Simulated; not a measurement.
Pu54+, configuration [Kr] 4d4.

Method: Dirac Kohn-Sham, BLYP, spin-unpolarised, spherical densities, finite nucleus; open shells fill j = l - 1/2 first; Fermi nuclear charge, rms radius 5.8948 fm; computed with a radial shooting solver on a logarithmic mesh with Libxc functionals.

Energy parts (hartree):
part                       energy
total                 -27483.8096
kinetic                34510.9443
electron-nucleus      -66940.2996
Hartree                 5326.5288
exchange-correlation    -380.9831

Orbitals (lengths in bohr, moments of r in powers of bohr):
orbital  occ.  eigenvalue (hartree)      <r^2>  small-component weight
1s1/2       2             -4585.197  0.0002466                1.34e-01
2s1/2       2             -949.4672   0.003613                3.17e-02
2p1/2       2             -921.0765   0.002474                3.19e-02
2p3/2       4             -764.3319   0.003632                2.67e-02
3s1/2       2             -317.1599    0.02291                1.12e-02
3p1/2       2             -304.3613    0.02047                1.11e-02
3p3/2       4             -267.0710    0.02616                9.66e-03
3d3/2       4             -247.0995    0.01947                9.49e-03
3d5/2       6             -239.5604    0.02096                9.13e-03
4s1/2       2             -146.4188    0.09192                4.87e-03
4p1/2       2             -140.6691    0.08944                4.79e-03
4p3/2       4             -128.4432     0.1070                4.31e-03
4d3/2       4             -119.6285    0.09914                4.14e-03
4d5/2       0             -117.1523     0.1039                4.02e-03

The highest occupied level is 4d3/2 at -3255.3 eV. For comparison, the ionisation energy in NIST's Atomic Spectra Database is 3290 eV (theoretical). In exact Kohn-Sham theory the highest level is minus the ionisation energy; the functional's error, spin-orbit coupling or QED terms that a run lacks, the filling of open shells and the uncertainty of a tabulated value can all part the two. The density falls to 0.001 e/bohr^3 at r = 0.82 bohr.

Beside tabulated values, note that spin-unpolarised runs miss the spin-polarisation part of the exchange energy of open shells.

The calculation behind this took 0.1 s (wall time) on one thread (processor not recorded).
